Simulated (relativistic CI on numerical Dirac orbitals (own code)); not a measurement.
Lr5+: sensitivity of the levels to the model

Base calculation: Dirac-Coulomb-Breit CI, separate exchange-only KLI orbitals for each configuration, QED by a radiative potential, valence Slater integrals scaled by 0.85, P86 correlation energy added to each configuration.

Configurations in the expansion (outside the closed core [Xe] 4f14): 5d10.5f12.6s2.6p6, 5d10.5f14.6s2.6p4, 5d10.5f13.6s2.6p5, 5d10.5f12.6s2.6p5.6d, 5d10.5f11.6s2.6p6.6d, 5d10.5f11.6s2.6p6.7s, 5d10.5f12.6s2.6p5.6f, 5d10.5f11.6s2.6p6.7p, 5d10.5f13.6s2.6p4.6d, 5d10.5f11.6s2.6p6.8s, 5d10.5f12.6s.6p6.6d, 5d10.5f14.6p6, 5d10.5f14.6s.6p5, 5d10.5f13.6s.6p6, 5d10.5f12.6s2.6p4.7s2, 5d9.5f13.6s2.6p6. Levels of other configurations are missing.

Variants: (1) self-excluded LDA correlation estimate; (2) valence Slater integrals scaled by 0.75; (3) only the first configuration; (4) only the first 3 configurations. Shifts of the energy above 5d10.5f12.6s2.6p6 3H_6, in cm⁻¹, for the lowest level and the first level of each name with at least 55 % of one term (blank where a level changes its place among those of its configuration and J or its character, or is not in the variant):

| Level | Base | Δ(1) | Δ(2) | Δ(3) | Δ(4) |
| --- | --- | --- | --- | --- | --- |
| 5d10.5f12.6s2.6p6 3H_6 | 0.0 | 0.0 | 0.0 | 0.0 | 0.0 |
| 5d10.5f12.6s2.6p6 3F_4 | 3491.0 | -1.3 | -436.9 | +554.5 | +46.4 |
| 5d10.5f12.6s2.6p6 3H_5 | 19868.2 | 0.0 | +35.7 | -4.8 | -4.8 |
| 5d10.5f12.6s2.6p6 3F_3 | 24983.2 | -0.7 | -515.3 | +408.1 | +97.3 |
| 5d10.5f12.6s2.6p6 3P_0 | 35408.6 | -1.6 | -3622.1 | +1181.5 | +545.6 |
| 5d10.5f12.6s2.6p6 3P_2 | 36652.6 | -0.6 | -1801.6 | +579.0 | +326.6 |
| 5d10.5f12.6s2.6p6 1I_6 | 41605.4 | 0.0 | -2590.9 | +294.4 | +294.4 |
| 5d10.5f12.6s2.6p6 3H_4 | 43175.7 | -0.8 | -232.2 | +349.3 | +1.0 |
| 5d10.5f12.6s2.6p6 3P_1 | 44858.9 | -0.3 | -2817.2 | +644.2 | +496.3 |
| 5d10.5f12.6s2.6p6 1S_0 | 85809.5 | -3.8 | -5477.3 | +2192.4 | +583.1 |
| 5d10.5f13.6s2.6p5 3F_4 | 98661.2 | -268.4 | +68.0 |  | +918.4 |
| 5d10.5f13.6s2.6p5 3G_5 | 99739.7 | -269.7 | -123.4 |  | +691.7 |
| 5d10.5f13.6s2.6p5 3F_3 | 116315.9 | -268.9 | +33.9 |  | +1021.7 |
| 5d10.5f13.6s2.6p5 3D_1 | 128222.6 | -269.3 | -1328.7 |  | +1004.7 |
| 5d10.5f11.6s2.6p6.6d 5G°_6 | 167039.2 | -391.5 | +2563.0 |  |  |
| 5d10.5f11.6s2.6p6.6d 5H°_7 | 169447.0 | -391.6 | +2400.0 |  |  |
| 5d10.5f11.6s2.6p6.6d 5L°_10 | 182241.0 | -389.0 | +2067.6 |  |  |
| 5d10.5f11.6s2.6p6.6d 5K°_9 | 184494.5 | -391.6 | +1908.6 |  |  |
| 5d10.5f11.6s2.6p6.6d 3G°_5 | 190346.2 | -392.6 |  |  |  |

At this charge configurations can still be misplaced by up to about 7 % of their energy. Levels and lines within the n = 5 or 6 shells can be off by up to 10 % or somewhat more, and those that change n by about 2 %, since core polarisation is missing. Levels that differ in their count of f electrons can be misplaced by several ten thousand cm⁻¹, since the correlation energy of f electrons is missing or only estimated; rates across such gaps can be off by orders of magnitude.

Ionisation energy from the two ground configurations alone: base 79.52 eV; self-excluded LDA correlation estimate 79.81 eV; valence Slater integrals scaled by 0.75 79.73 eV. The NIST ASD value (theoretical) is 80 eV.

LS names give the leading component of a level, which can be under half, so a name can repeat, a term be missing and a line seem to break the LS rules.

Run times: 5 timed runs behind this took 0.16 to 3.8 s of wall time each (median 3.8 s), on one thread (processor not recorded).
